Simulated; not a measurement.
Task: The mean radii <r> (bohr) of the occupied orbitals of an atom or ion are listed with their occupations. All-electron calculation, scalar-relativistic Kohn-Sham, LDA (Slater exchange, Perdew-Wang correlation), spin-polarised, spherical densities, finite nucleus; Fermi nuclear charge, rms radius of each element as measured or else 0.836 A^(1/3) + 0.57 fm. Program: a radial shooting solver on a logarithmic mesh with Libxc functionals.

orbital  occ.      <r>
1s down     1  0.01389
1s up       1  0.01389
2s up       1  0.05831
2s down     1  0.05831
2p up       3  0.05414
2p down     3  0.05414
3s up       1   0.1504
3s down     1   0.1504
3p up       3   0.1543
3p down     3   0.1543
3d up       5   0.1403
3d down     5   0.1403
4s up       1   0.3262
4s down     1   0.3262
4p up       3   0.3509
4p down     3   0.3509
4d up       5   0.3644
4d down     5   0.3644
4f up       7   0.3623
4f down     7   0.3622
5s up       1   0.6821
5s down     1   0.6816
5p up       3   0.7683
5p down     3   0.7674
5d up       5   0.9075
5d down     5   0.9063
6s up       1    1.499
6s down     1    1.503
6p up       3    1.819
6p down     3    1.829
5f up       2    1.478

Name the element and its charge. Open shells, if any, are filled with parallel spins first.

Result: Z = 91, protactinium, charge +3: Pa3+ in [Rn] 5f2. The 1s radius gives Z: for a bare nucleus <r> = (2 gamma + 1)/(2Z) with gamma = sqrt(1 - (Z/c)^2), 0.01371 bohr for Z = 91, and screening makes it slightly larger (0.01389 here). The occupations add up to 88, and the charge is Z minus that.

Cost: the calculation behind this needed 0.32 s of wall time on one thread (processor not recorded).
